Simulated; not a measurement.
```yaml
crystal:
  periodic: [false, false, false]
  atoms:
    - {symbol: Si, position_ang: [-1.362502, 1.363233, -1.365959]}
    - {symbol: Si, position_ang: [1.367419, -1.363854, -1.360367]}
    - {symbol: Si, position_ang: [-1.363940, -1.362951, 1.364907]}
    - {symbol: Ge, position_ang: [1.365554, 1.370197, 1.368365]}
    - {symbol: Si, position_ang: [-2.708500, 0.002590, 0.001160]}
    - {symbol: Si, position_ang: [0.005384, -2.708832, 0.006373]}
    - {symbol: Si, position_ang: [0.004657, -0.000860, -2.708466]}
    - {symbol: Si, position_ang: [-0.017790, 2.738969, -0.017195]}
    - {symbol: Si, position_ang: [2.738640, -0.011248, -0.014841]}
    - {symbol: Si, position_ang: [-0.016679, -0.014844, 2.738809]}
    - {symbol: H, position_ang: [-2.238494, 2.207902, -2.244252]}
    - {symbol: H, position_ang: [2.215122, -2.240536, -2.235041]}
    - {symbol: H, position_ang: [-2.240928, -2.239009, 2.210861]}
    - {symbol: H, position_ang: [2.255040, 2.262274, 2.259453]}
    - {symbol: H, position_ang: [-3.582665, -0.858739, -0.859033]}
    - {symbol: H, position_ang: [-3.589025, 0.860884, 0.857860]}
    - {symbol: H, position_ang: [-0.853083, -3.585106, -0.854534]}
    - {symbol: H, position_ang: [0.862499, -3.587255, 0.866404]}
    - {symbol: H, position_ang: [-0.856388, -0.863876, -3.580156]}
    - {symbol: H, position_ang: [0.861497, 0.854763, -3.591415]}
    - {symbol: H, position_ang: [0.839591, 3.616549, -0.876616]}
    - {symbol: H, position_ang: [-0.880839, 3.614961, 0.838180]}
    - {symbol: H, position_ang: [3.611540, 0.847626, -0.877573]}
    - {symbol: H, position_ang: [3.619373, -0.868170, 0.841797]}
    - {symbol: H, position_ang: [-0.877024, 0.840984, 3.616981]}
    - {symbol: H, position_ang: [0.841540, -0.875609, 3.614276]}
basis:
  gaussian: {orbitals: def2-TZVP}
magnetization: {spin_polarized: true, initial_magnetization: 2}
hamiltonian: {xc: pbe0, dispersion: d4}
scf: {omitted_lower_state_checks: [starts]}
output: {orbitals: {seedname: orbitals}}
```

```sh
$ dft run in.yaml --threads 4 --pin off --events-out ev --progress --plain --max-ram 6963MiB
```

Does this run fit into the memory that it is given?

No. It has 477 basis functions, and the program plans for 9 GiB where 7 GiB are given.

Timing: the PBE0-D4/def2-TZVP single point behind this (26 atoms in its input) lasted 13 s of wall time on 4 threads of Arm Neoverse V1. The host was shared, and the program was a development build.
